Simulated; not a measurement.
Species: Sr5+. Configuration: [Ne] 3s2 3p5 3d10 4s2 4p4 (not the ground configuration).

Method: scalar-relativistic Kohn-Sham, PBE, spin-polarised, spherical densities, finite nucleus; open shells are filled with parallel spins first (spin-orbit coupling, left out, can overturn this in heavy ions); Fermi nuclear charge, rms radius 4.224 fm; computed with a radial shooting solver on a logarithmic mesh with Libxc functionals.

Energy parts (eV):
| part | energy |
|---|---|
| total | -86081.137 |
| kinetic | 88284.068 |
| electron-nucleus | -204732.963 |
| Hartree | 33141.648 |
| exchange-correlation | -2773.890 |

Orbitals (lengths in bohr, moments of r in powers of bohr; <r^-3> diverges for s and p1/2):
| orbital | occ. | eigenvalue (eV) | <r^-3> | <1/r> | <r^2> | <r> |
|---|---|---|---|---|---|---|
| 1s up | 1 | -16032.68 | - | 38.99 | 0.002067 | 0.03916 |
| 1s down | 1 | -16031.41 | - | 39.00 | 0.002066 | 0.03916 |
| 2s up | 1 | -2247.765 | - | 8.708 | 0.03504 | 0.1724 |
| 2s down | 1 | -2246.994 | - | 8.708 | 0.03503 | 0.1724 |
| 2p up | 3 | -2008.205 | 1806 | 8.503 | 0.02761 | 0.1503 |
| 2p down | 3 | -2006.941 | 1805 | 8.502 | 0.02761 | 0.1503 |
| 3s up | 1 | -417.5514 | - | 2.948 | 0.2724 | 0.4874 |
| 3s down | 1 | -415.0465 | - | 2.944 | 0.2728 | 0.4878 |
| 3p up | 3 | -339.7873 | 286.6 | 2.798 | 0.2820 | 0.4920 |
| 3p down | 2 | -337.2581 | 286.0 | 2.795 | 0.2824 | 0.4924 |
| 3d up | 5 | -211.4457 | 36.75 | 2.558 | 0.2844 | 0.4849 |
| 3d down | 5 | -209.1745 | 36.81 | 2.558 | 0.2842 | 0.4848 |
| 4s up | 1 | -105.5037 | - | 1.091 | 1.730 | 1.240 |
| 4s down | 1 | -102.5575 | - | 1.091 | 1.741 | 1.243 |
| 4p up | 3 | -84.5886 | 43.77 | 0.9856 | 2.074 | 1.354 |
| 4p down | 1 | -81.7210 | 43.53 | 0.9811 | 2.106 | 1.363 |

The highest occupied level is 4p down at -81.721 eV. The density falls to 0.001 e/bohr^3 at r = 2.84 bohr.

Cost: the run behind this needed 0.14 s of wall time on one thread (processor not recorded).
